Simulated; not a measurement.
Strength of the Si–Si bond: SiH2(GeH3)(SiH3) → GeH3(SiH2) + SiH3

Species: SiH2(GeH3)(SiH3), singlet; GeH3(SiH2), doublet; SiH3 (silyl radical) `[SiH3]`, doublet. 

Shapes, held fixed at every level: PBE0-D4/def2-TZVP. Programs: an electronic-structure code. The zero-point and thermal change to 298 K, harmonic and unscaled (PBE0-D4/def2-TZVP), is -11.0 kJ/mol.

(1) Estimate ΔH(298 K) of this reaction.

Answers

(1) The highest level, CCSD(T)/def2-TZVPP, gives ΔH(298 K) = +307.1 kJ/mol; the levels span +285.8 to +319.2. The column of differences is taken from that level and isn't an error. No measured value is set beside it here. Open shells run unrestricted. Relativity is left out for Ge. Outer-core shells of Ge are correlated, in sets that cover them unevenly. Core time is wall time times threads, on shared x86 and Arm servers, and rough.

| level | kind | ΔH(298 K) (kJ/mol) | less CCSD(T)/def2-TZVPP | core time (sum over the molecules) |
| --- | --- | --- | --- | --- |
| BHLYP-D4/def2-TZVPP | global hybrid | +303.6 | -3.5 | 20 s |
| PBE0-D4/def2-TZVPP | global hybrid | +306.3 | -0.8 | 20 s |
| wB97M-V/def2-TZVPP | range-separated hybrid | +319.2 | +12.1 | 76 s |
| B2PLYP/def2-TZVPP | double hybrid | +298.9 | -8.2 | 33 s |
| CCSD(T)/def2-SVP | coupled cluster or CI | +290.9 | -16.2 | 24 s |
| CCSD/def2-SVP | coupled cluster or CI | +285.8 | -21.3 | – |
| CCSD(T)/def2-TZVPP | coupled cluster or CI | +307.1 | 0.0 | 9.1 min |

Time and hardware: 21 timed runs behind this (inputs of 4 to 11 atoms) took 0.41 s to 1.8 min of wall time each (median 3.6 s), on 2 to 4 threads of AMD EPYC 7R13 or Arm Neoverse V2, plus one NVIDIA H100 GPU for one of the runs. The hosts and some GPUs were shared, and the program was a development build.
